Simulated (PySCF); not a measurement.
Predicted microwave data (PBE0/pcSseg-1 in PySCF (dipole) on a GFN2-xTB geometry, gas phase) for one isomer of C6H12N2:

| Item | Value |
| --- | --- |
| Rotational constants | A = 4770, B = 1270, C = 1092 MHz |
| Dipole components | \|μa\| = 0.05 D, \|μb\| = 1.85 D, \|μc\| = 0.54 D |
| Inertial defect | -41.02 u·Å² |
| κ | -0.90 |

Question: Which candidate fits, each taken in the one conformer that was computed?
A. `[CH2:1]1[CH2:2][NH:3][N:4]([CH:5]2[CH2:6][CH2:7]2)[CH2:8]1` with N3–N4–C5–C6 154°, C8–C1–C2–N3 -20°, C1–C2–N3–N4 39°, C2–N3–N4–C5 -176°, N4–C5–C6–C7 -114°
B. `[CH3:1][CH2:2][C:3]1=[N:4][N:5]([CH3:6])[CH2:7][CH2:8]1` with C1–C2–C3–N4 112°, C3–N4–N5–C6 -150°, N4–N5–C7–C8 15°, N5–C7–C8–C3 -12°, C2–C3–C8–C7 -176°
C. `[CH2:1]=[CH:2][CH2:3][NH:4][N:5]=[C:6]([CH3:7])[CH3:8]` with C1–C2–C3–N4 131°, C2–C3–N4–N5 157°, C3–N4–N5–C6 159°
D. `[NH2:1][N:2]=[C:3]1[CH2:4][CH2:5][CH2:6][CH2:7][CH2:8]1` with H–N1–N2–C3 24° and 156°, N2–C3–C4–C5 -123°, C3–C4–C5–C6 -56°, C4–C5–C6–C7 58°, C5–C6–C7–C8 -58°
E. `[CH3:1][CH2:2]/[CH:3]=[N:4]/[NH:5][CH:6]1[CH2:7][CH2:8]1` with C1–C2–C3–N4 -1°, C3–N4–N5–C6 -18°, N4–N5–C6–C7 93°

Answer: B. It is CCC1=NN(C)CC1, a near-prolate asymmetric top, point group C1. The candidates at the same level (rigid rotor, commonest isotopes):

| SMILES | A (MHz) | B (MHz) | C (MHz) | μa (D) | μb (D) | μc (D) | Δ (u·Å²) | point group | rotor |
| --- | --- | --- | --- | --- | --- | --- | --- | --- | --- |
| CC/C=N/NC1CC1 | 6721 | 896.8 | 829.6 | 1.49 | 0.66 | 0.81 | -29.58 | C1 | near-prolate asymmetric top |
| C=CCNN=C(C)C | 6387 | 785.6 | 725.3 | 0.20 | 1.63 | 0.72 | -25.67 | C1 | near-prolate asymmetric top |
| CCC1=NN(C)CC1 | 4770 | 1270 | 1092 | 0.05 | 1.85 | 0.54 | -41.02 | C1 | near-prolate asymmetric top |
| NN=C1CCCCC1 | 3827 | 1507 | 1203 | 0.11 | 1.58 | 1.10 | -47.49 | C1 | asymmetric top |
| C1CNN(C2CC2)C1 | 4868 | 1429 | 1263 | 0.21 | 1.12 | 1.38 | -57.45 | C1 | near-prolate asymmetric top |

`CC/C=N/NC1CC1` has A 41 % too high; `C1CNN(C2CC2)C1` has C 16 % too high; `NN=C1CCCCC1` has A 20 % too low; `C=CCNN=C(C)C` has B 38 % too low. No structure here is proved a minimum.

Cost: 5 timed runs behind this (PBE0/pcSseg-1 NMR shielding; inputs of 20 atoms) took 39 to 92 s of wall time each (median 70 s), on one thread of Arm Neoverse N1 or Arm Neoverse V1 (where recorded). Some hosts were shared with other jobs, which can slow a run.
